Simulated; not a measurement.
Pb II, configuration [Hg] 7s1 (not the ground configuration).

All-electron calculation, scalar-relativistic Kohn-Sham, PBE, spin-unpolarised, spherical densities, point nucleus. Program: a radial shooting solver on a logarithmic mesh with Libxc functionals.

Energy parts (hartree):
| part | energy |
|---|---|
| total | -20881.4552 |
| kinetic | 23610.7340 |
| electron-nucleus | -52112.2238 |
| Hartree | 8006.1020 |
| exchange-correlation | -386.0675 |

Orbitals (lengths in bohr, moments of r in powers of bohr; r(90%) holds 90 % of the orbital's charge):
orbital  occ.  eigenvalue (hartree)  r(90%)       <r^4>
1s          2             -3239.453  0.0294   3.529e-07
2s          2             -579.7451   0.105  0.00005095
2p          6             -497.2390   0.100  0.00004235
3s          2             -139.4851   0.256    0.001828
3p          6             -115.8337   0.264    0.002043
3d         10             -91.74039   0.248    0.001569
4s          2             -31.90212   0.550     0.03992
4p          6             -24.15313   0.594     0.05370
4d         10             -15.19210   0.641     0.07224
5s          2              -5.71265    1.22      0.9582
4f         14              -5.29907   0.720      0.1191
5p          6              -3.56954    1.41       1.725
5d         10              -1.19053    1.96       6.432
6s          2              -0.81439    3.18       44.30
7s          1              -0.22086    7.82        1631

The highest occupied level is 7s at -6.010 eV. The density falls to 0.001 e/bohr^3 at r = 4.63 bohr.

Run time: the calculation behind this took 0.21 s of wall time on one thread (processor not recorded).
